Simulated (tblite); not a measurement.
C3H7FGeSe.
Atom-mapped SMILES: `[CH2:1]=[C:2]([CH3:3])[Ge@@H:4]([F:5])[SeH:6]` (hydrogens: H7, H8 on C1; H9, H10, H11 on C3; H12 on Ge4; H13 on Se6)

Computed with GFN2-xTB (tblite), gas phase: L-BFGS steps from a force-field or distance-geometry start until the largest atomic force falls under 0.01 eV/Å.

Step 2: E = -540.2365 eV
```
atom  x, y, z in Å  |  force x, y, z in eV/Å
C1     -0.5283    1.3631   -0.7552   -0.057   0.496  -0.244
C2     -0.5820    0.1870   -0.1869    0.142  -0.786   0.398
C3     -1.8142   -0.5347    0.2621    0.547   0.452   0.114
Ge4     1.1136   -0.7586    0.2166    0.013   0.293  -0.024
F5      1.6251   -1.6288   -1.2494    0.085  -0.084   0.156
Se6     2.7132    0.7882    0.9972    0.054   0.259   0.302
H7     -1.4103    1.9282   -0.9730   -0.248   0.275  -0.106
H8      0.4183    1.7957   -1.0230    0.099   0.173  -0.114
H9     -2.5980    0.1736    0.4791   -0.358   0.121  -0.087
H10    -1.5851   -1.0772    1.1787   -0.088  -0.218  -0.048
H11    -2.1039   -1.2128   -0.5240   -0.257  -0.313  -0.075
H12     0.8071   -1.7762    1.3156    0.201  -0.359  -0.036
H13     3.9401    0.7530    0.2445   -0.133  -0.309  -0.235
```

Step 3: E = -540.2592 eV
```
atom  x, y, z in Å  |  force x, y, z in eV/Å
C1     -0.5295    1.3708   -0.7590   -0.068  -0.400   0.189
C2     -0.5818    0.1801   -0.1839    0.346   0.256  -0.084
C3     -1.8078   -0.5285    0.2635    0.153   0.148   0.041
Ge4     1.1158   -0.7552    0.2211    0.047   0.248  -0.059
F5      1.6274   -1.6316   -1.2484    0.072  -0.043   0.203
Se6     2.7192    0.7937    1.0005   -0.072   0.236   0.346
H7     -1.4130    1.9317   -0.9742   -0.260   0.277  -0.108
H8      0.4182    1.7981   -1.0246    0.122   0.192  -0.129
H9     -2.6019    0.1730    0.4759   -0.266   0.115  -0.075
H10    -1.5881   -1.0814    1.1752   -0.061  -0.189   0.012
H11    -2.1075   -1.2149   -0.5197   -0.185  -0.198   0.000
H12     0.8113   -1.7822    1.3133    0.201  -0.335  -0.040
H13     3.9331    0.7471    0.2425   -0.030  -0.309  -0.296
```

Step 4: E = -540.2867 eV
```
atom  x, y, z in Å  |  force x, y, z in eV/Å
C1     -0.5317    1.3729   -0.7602   -0.030  -0.369   0.176
C2     -0.5760    0.1793   -0.1833    0.262   0.517  -0.179
C3     -1.8007   -0.5210    0.2652   -0.210  -0.137  -0.050
Ge4     1.1199   -0.7480    0.2261    0.099   0.138  -0.034
F5      1.6312   -1.6356   -1.2443    0.063   0.011   0.244
Se6     2.7248    0.8037    1.0099   -0.116   0.193   0.320
H7     -1.4192    1.9393   -0.9769   -0.080   0.122  -0.050
H8      0.4192    1.8033   -1.0284   -0.017   0.135  -0.095
H9     -2.6096    0.1736    0.4708   -0.080   0.061  -0.067
H10    -1.5924   -1.0889    1.1714   -0.029  -0.091   0.033
H11    -2.1140   -1.2192   -0.5133   -0.066  -0.026   0.083
H12     0.8195   -1.7943    1.3098    0.202  -0.258  -0.084
H13     3.9245    0.7353    0.2355    0.001  -0.296  -0.298
```

Question: Estimate the geometry and energy of step 5. (The exact step hangs on the optimiser's Hessian estimate; all steps are aligned on step 4, rigid shifts and turns removed.)

Answer: E = -540.3218 eV, largest force 0.565 eV/Å
```
atom  x, y, z in Å  |  force x, y, z in eV/Å
C1     -0.5360    1.3785   -0.7632    0.034  -0.148   0.077
C2     -0.5643    0.1852   -0.1844   -0.090   0.484  -0.120
C3     -1.7945   -0.5114    0.2664   -0.436  -0.350  -0.083
Ge4     1.1312   -0.7336    0.2382    0.121  -0.024   0.005
F5      1.6400   -1.6432   -1.2324    0.055   0.110   0.304
Se6     2.7365    0.8266    1.0320   -0.137   0.092   0.215
H7     -1.4289    1.9533   -0.9817    0.156  -0.100   0.026
H8      0.4175    1.8146   -1.0365   -0.175   0.078  -0.052
H9     -2.6227    0.1737    0.4589    0.167   0.012  -0.019
H10    -1.6017   -1.1042    1.1632    0.028   0.110   0.065
H11    -2.1261   -1.2249   -0.4961    0.073   0.101  -0.010
H12     0.8394   -1.8212    1.3000    0.197  -0.109  -0.151
H13     3.9053    0.7070    0.2180    0.007  -0.255  -0.255
```

The energy changes by -0.0350 eV. The first-order estimate −F·Δx gives -0.0534 eV and the mean of the old and new forces, exact on a quadratic surface, -0.0350 eV. The step makes an angle of 54° with the force vector and moves no atom by more than 0.038 Å.

What follows is the cost of the whole relaxation. Hardware: Arm Neoverse N1, one thread, shared host with 64 logical CPUs at a one-minute load of 60. Cost: 1.3 s of wall time.
